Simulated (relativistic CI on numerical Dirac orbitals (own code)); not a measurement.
Calculated at this level of theory: Dirac-Coulomb-Breit CI, KLI orbitals optimised for each configuration, a model potential for QED, unscaled Slater integrals (own radial code, finite nucleus).

The strongest absorption lines from the ground level of an ion, among the configurations computed and to levels below about 324 eV (vacuum wavelength in nm, gf): 3.8404 (1), 3.8582 (0.47), 3.8641 (7.5), 3.8800 (4.4), 3.8963 (2.9), 3.8994 (4.6), 4.8241 (0.49), 4.9087 (0.55).

(1) Which ion is it?
A. At44+
B. Ir36+
C. Ac48+
D. Tl40+

## Answers

(1) A. At44+ has 41 electrons and the ground level 4s2 4p6 4d5 2D_5/2; the strongest line goes to 4s2 4p6 4d4 4f 2D°_5/2. The pattern of lines fixes the number of electrons, and along that sequence the line energies rise steadily with the charge (about as its square where n changes within one kind of shell, about linearly where n is kept but much faster in heavy ions where fine structure, which grows about as Z⁴, sets the gap, and irregularly where shells cross), which fixes Z. Configurations outside the model, such as inner-shell arrays, can give stronger lines. At this charge energies of transitions that change n are usually good to better than 1 %, and those within a shell (Δn = 0) to a few per cent.

LS names give the leading component of a level, which can be under half, so a name can repeat, a term be missing and a line seem to break the LS rules.

Timing: the run behind this took 1.1 s of wall time on one thread of Arm Neoverse V2. The host was shared with other jobs, which can slow a run.
